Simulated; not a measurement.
Computed with an electronic-structure code on PBE0-D4/def2-TZVP structures; ΔE is electronic, products minus reactants. CBS: MP2 limit from def2 TZ/QZ plus the TZ coupled-cluster correction, frozen cores. This one scheme is used for every species. One conformer a species, not always the lowest.

Reaction (formal exchange of groups at a B–N bond): `NB(F)[SiH2]Cl` + CH₃OH → `OCB(F)[SiH2]Cl` + NH₃

```
         species  MP2/CBS(def2) energy (Eh)
 `NB(F)[SiH2]Cl`                 -930.62655
           CH₃OH                 -115.58363
`OCB(F)[SiH2]Cl`                 -989.66788
             NH₃                  -56.48866
```

(1) Work out ΔE.

Largest T1 diagnostic among the species: 0.012.

Answers

(1) ΔE = (-989.66788) + (-56.48866) − (-930.62655) − (-115.58363) = 0.05364 Eh = +140.8 kJ/mol. CCSD(T)/CBS gives +137.7 kJ/mol.

The D4 term adds −4.7 kJ/mol with B3LYP and −2.8 kJ/mol with PBE0; it sums over pairs of atoms, weighted by their polarisabilities, and B3LYP, whose exchange is more repulsive, gets the larger term. In def2-TZVPP, CCSD(T) changes the Hartree–Fock value by −11.9 kJ/mol (the triples alone add −1.5 kJ/mol) and MP2 changes it by −8.8 kJ/mol.

B3LYP here is the variant with VWN-RPA as its local correlation; programs differ in this.

Wall-clock times of runs on species here (4 to 11 atoms): PBE0-D4/def2-TZVPP single point (4 runs), 0.46 to 4.4 s each; CCSD(T)/def2-TZVPP single point (4 runs), 1.6 s to 5.4 min each. They ran on 2 to 4 threads of AMD EPYC 7R13 or Arm Neoverse V1 (where recorded). Some hosts were shared with other jobs. The program was a development build.
